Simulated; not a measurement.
Results of a calculation; reference values are marked as such.
Md64+, configuration [Kr] 4d1.

Code: a radial shooting solver on a logarithmic mesh with Libxc functionals. Model: scalar-relativistic Kohn-Sham, LDA (Slater exchange, VWN5 correlation), spin-polarised, spherical densities, finite nucleus; open shells are filled with parallel spins first (spin-orbit coupling, left out, can overturn this in heavy ions); Fermi nuclear charge, rms radius 5.89 fm (estimated from 0.836 A^(1/3) + 0.57 fm).

Energy parts (hartree):
| part | energy |
|---|---|
| total | -32109.9577 |
| kinetic | 40194.3923 |
| electron-nucleus | -77269.6375 |
| Hartree | 5346.5778 |
| exchange-correlation | -381.2904 |

Orbitals (lengths in bohr, moments of r in powers of bohr; r(max) is where P^2 peaks):
| orbital | occ. | eigenvalue (hartree) | <r^2> | r(max) | <r^4> |
|---|---|---|---|---|---|
| 1s up | 1 | -5513.641 | 0.0001990 | 0.006783 | 1.173e-07 |
| 1s down | 1 | -5513.638 | 0.0001990 | 0.006783 | 1.173e-07 |
| 2s up | 1 | -1185.729 | 0.002928 | 0.04156 | 0.00001520 |
| 2s down | 1 | -1185.665 | 0.002928 | 0.04156 | 0.00001520 |
| 2p up | 3 | -977.8438 | 0.002767 | 0.03659 | 0.00001535 |
| 2p down | 3 | -977.7850 | 0.002767 | 0.03658 | 0.00001535 |
| 3s up | 1 | -408.9262 | 0.01837 | 0.1178 | 0.0005064 |
| 3s down | 1 | -408.8796 | 0.01837 | 0.1178 | 0.0005061 |
| 3p up | 3 | -351.7612 | 0.02029 | 0.1226 | 0.0006367 |
| 3p down | 3 | -351.7100 | 0.02029 | 0.1226 | 0.0006362 |
| 3d up | 5 | -310.6912 | 0.01683 | 0.1003 | 0.0004819 |
| 3d down | 5 | -310.6277 | 0.01683 | 0.1003 | 0.0004816 |
| 4s up | 1 | -194.7880 | 0.07205 | 0.2498 | 0.007211 |
| 4s down | 1 | -194.6183 | 0.07205 | 0.2497 | 0.007212 |
| 4p up | 3 | -173.7479 | 0.08157 | 0.2662 | 0.009338 |
| 4p down | 3 | -173.5803 | 0.08159 | 0.2661 | 0.009344 |
| 4d up | 1 | -157.4090 | 0.08079 | 0.2610 | 0.009470 |
| 4d down | 0 | -157.2406 | 0.08081 | 0.2610 | 0.009477 |

The highest occupied level is 4d up at -4283.3 eV. Spin moment in Bohr magnetons: 1. The spin density at the nucleus is -92.06 e/bohr^3 (1s -12.32, 2s -57.82, 3s -14.67, 4s -7.25). The electron density at the nucleus is 1.489e+07 e/bohr^3 (large components only). Summed over all electrons, <r^2> = 1.064 bohr^2, which gives a Langevin (diamagnetic) susceptibility term of -0.843 x 10^-6 cm^3/mol. For comparison, the ionisation energy in NIST's Atomic Spectra Database is 4371 eV (theoretical). In exact Kohn-Sham theory the highest level is minus the ionisation energy, but local and semilocal functionals leave it too shallow, through self-interaction and a potential that decays too fast; potentials with the right tail come closer.

Run time: the calculation behind this needed 0.19 s of wall time on one thread (processor not recorded).
